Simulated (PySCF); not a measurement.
Structure problem from calculated spectra and properties.

Formula: C5H10Ga; charge -1.

| Item | Value |
| --- | --- |
| 1H NMR | chemical shifts (computed TMS as zero) by class: 6.92 (1 H), 5.87 (1 H), 5.39 (1 H), 3.16 (2 H), 0.00 (2 H), -0.15 (2 H), -1.22 (1 H) ppm [GIAO KT3/pcSseg-1] |
| Rotational structure | rotational constants A, B, C: 3.763, 1.539, 1.177 GHz [PBE0-D3(BJ)/def2-SVP] |
| Couplings | largest of the computed one-bond spin–spin couplings (means over like bonds): 13C–1H +167.5 (×2), 13C–1H +163.0, 13C–1H +156.6 (×2), 13C–1H +150.1, 13C–1H +144.5, 13C–1H +128.2, 13C–13C +59.9, 13C–13C +15.1 Hz [B3LYP/pcJ-1 (pcSseg-1 on Ga), spin–dipole term left out] |
| NMR, other nuclei | isotropic shieldings of nuclei other than C and H, by class: 1539 (1 Ga) ppm [GIAO KT3/pcSseg-1] |
| 13C NMR | chemical shifts (computed TMS as zero) by class: 160.8 (1 C), 115.4 (1 C), 3.9 (2 C), -2.4 (1 C) ppm [GIAO KT3/pcSseg-1] |

The electronic properties come from PySCF, for the isolated species, density fitting. Levels stand in brackets. One conformer (not necessarily the lowest) at the PBE0-D3(BJ)/def2-SVP geometry, without solvent, vibrations or thermal averaging. The geometry's basis has no diffuse functions, a weakness for an anion. Relativistic effects, spin–orbit coupling among them, are left out although an element past zinc is present. No diffuse functions stand in pcJ-1 (pcSseg-1 on Ga) and pcSseg-1, which bears on an anion's orbital energies. NMR values are class means; diastereotopic atoms form classes of their own.

Question: Propose a structure and show how it fits.

Answer: Numbering: `[CH2:1]=[CH:2][GaH2-:3][CH:4]1[CH2:5][CH2:6]1`. 5 carbons fall into 4 classes; from least to most shielded: alkene CH carbon [C2] (160.8 ppm), terminal =CH2 carbon [C1] (115.4 ppm), three-membered-ring carbon [C5/C6] (3.9 ppm, 2 C), three-membered-ring carbon [C4] (-2.4 ppm). Hydrogen classes from least to most shielded: 1 H on an alkene CH carbon, C2 (6.92 ppm), 1 H on a terminal =CH2 carbon, C1 (5.87 ppm), 1 H on a terminal =CH2 carbon, C1 (5.39 ppm), 2 H on a gallium bonded to 2 C and 2 H, Ga3 (3.16 ppm, a mean of values up to 0.8 ppm apart in this geometry), 2 H on 2 three-membered-ring carbons, C5/C6 (0.00 ppm), 2 H on 2 three-membered-ring carbons, C5/C6 (-0.15 ppm), 1 H on a three-membered-ring carbon, C4 (-1.22 ppm). The other shieldings belong to: 1539 ppm, gallium bonded to 2 C and 2 H [Ga3]. The couplings run between: +167.5 Hz, three-membered-ring carbon [C5] and its hydrogen (with 1 like pair); +163.0 Hz, terminal =CH2 carbon [C1] and its hydrogen; +156.6 Hz, three-membered-ring carbon [C5] and its hydrogen (with 1 like pair); +150.1 Hz, terminal =CH2 carbon [C1] and its hydrogen; +144.5 Hz, three-membered-ring carbon [C4] and its hydrogen; +128.2 Hz, alkene CH carbon [C2] and its hydrogen; +59.9 Hz, terminal =CH2 carbon [C1] and alkene CH carbon [C2]; +15.1 Hz, three-membered-ring carbon [C5] and three-membered-ring carbon [C6]. The optimised geometry has point group C1 and is an asymmetric top. Structure: `C=[CH][GaH2-][CH]1CC1`. The assignments are read from this structure; whether some other isomer fits the data as well wasn't checked. NMR values of atoms bound to Ga lack the spin–orbit term that these neighbours bring.

Conformer computed: `[CH2:1]=[CH:2][GaH2-:3][CH:4]1[CH2:5][CH2:6]1`: C1–C2–Ga3–C4 -56°, C2–Ga3–C4–C5 81°.

Run times: 3 timed runs behind this (inputs of 16 atoms) took 48 to 98 s of wall time each, on one thread (processor not recorded). Of these: KT3/pcSseg-1 NMR shielding, 48 s; PBE0-D3(BJ)/def2-SVP geometry optimisation, 97 s. This isn't a like-for-like benchmark.
